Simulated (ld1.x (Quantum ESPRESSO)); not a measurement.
Varying the RRKJ potential for neptunium

Base potential:

ld1.x (Quantum ESPRESSO) 7.5 input, shortened:

```
&input
   title='Np', zed=93., rel=1, dft='PBE', iswitch=3,
   config='[Rn] 5f4 6d1 7s1 7p0'
 /
 &inputp
   pseudotype=2, tm=.false., lloc=0,
   nlcc=.false.
 /
4
6P  2  1   6.00   0.00  2.95  2.95  0.0
6D  3  2   1.00   0.00  3.50  3.50  0.0
5F  4  3   4.00   0.00  1.85  1.85  0.0
6S  1  0   2.00   0.00  1.45  1.45  0.0
 &test
   configts(1)='5f4 6s2 6p6 6d1 7s1 7p0'
 /
```

Occupied shells without a wave of their own: 7s. They enter only through the test configuration that unscreens the potential.

Cutoffs, loose and tight: the cutoffs (Ry, on a coarse ladder) from which the occupation-weighted sum of valence levels, in a spherical-Bessel basis at the reference potential, stays within 10 and 1 mRy of its value at 400 Ry. They do not see the model core or the augmentation charge, which bear on the density cutoff. Test errors are all-electron minus pseudo excitation energies from the reference, over the configurations 5f4 6s2 6p6 6d1 7s2 7p0; 5f4 6s2 6p6 6d1 7s0 7p0; 5f4 6s2 6p6 6d0 7s0 7p0; 5f3 6s2 6p6 6d2 7s2 7p0; 5f4 6s2 6p6 6d1 7s0 7p2; 5f3 6s2 6p6 6d1 7s2 7p0; 5f3 6s2 6p6 6d2 7s1 7p0. A dash means not determined; rows that change the core or the reference have their own tests.

```csv
change,outcome,"cutoff, loose","cutoff, tight",bound ghosts,largest test error (meV)
base,generated,70 Ry,100 Ry,none,+295
wave 6p (bound): rc 2.95 bohr becomes 6p (bound): rc 2.46 bohr,generated,70 Ry,100 Ry,none,+259
wave 6p (bound): rc 2.95 bohr becomes 6p (bound): rc 2.78 bohr,generated,70 Ry,100 Ry,none,+286
wave 6p (bound): rc 2.95 bohr becomes 6p (bound): rc 3.08 bohr,generated,70 Ry,100 Ry,none,+296
wave 6p (bound): rc 2.95 bohr becomes 6p (bound): rc 3.66 bohr,generated,70 Ry,100 Ry,none,+277
wave 6p (bound): rc 2.95 bohr becomes 6p (bound): rc 4.04 bohr,generated,70 Ry,100 Ry,none,-382
wave 6p (bound): rc 2.95 bohr becomes 6p (bound): rc 4.48 bohr,generated,70 Ry,100 Ry,none,"no test is counted, since the test run did not reproduce the reference configuration"
```

Task: What comes out with this change to the base: wave 6p (bound): rc 2.95 bohr becomes 6p (bound): rc 1.86 bohr?

Result: outcome: failed: compute_phi: phi has nodes before r_c. Cause: the RRKJ expansion in Bessel functions gave a pseudo-wave with a node inside its radius.

Reading the sweep of the p radius (base included, trends over the rows without a ghost): The loose cutoff stays near 70 Ry. The median size of the test errors (rows with all tests solved) rises from 116.0 meV at 2.46 to 179.1 meV at 4.04 bohr, with one reversal. More of the atom is replaced by a form fitted at one configuration, so other configurations suffer as the radius grows. The generation fails at 1.86 bohr.

Time and hardware: 8 timed runs behind this (1 unconverged or failed) lasted 0.14 to 4.6 s of wall time each (median 2 s), on one thread (processor not recorded).
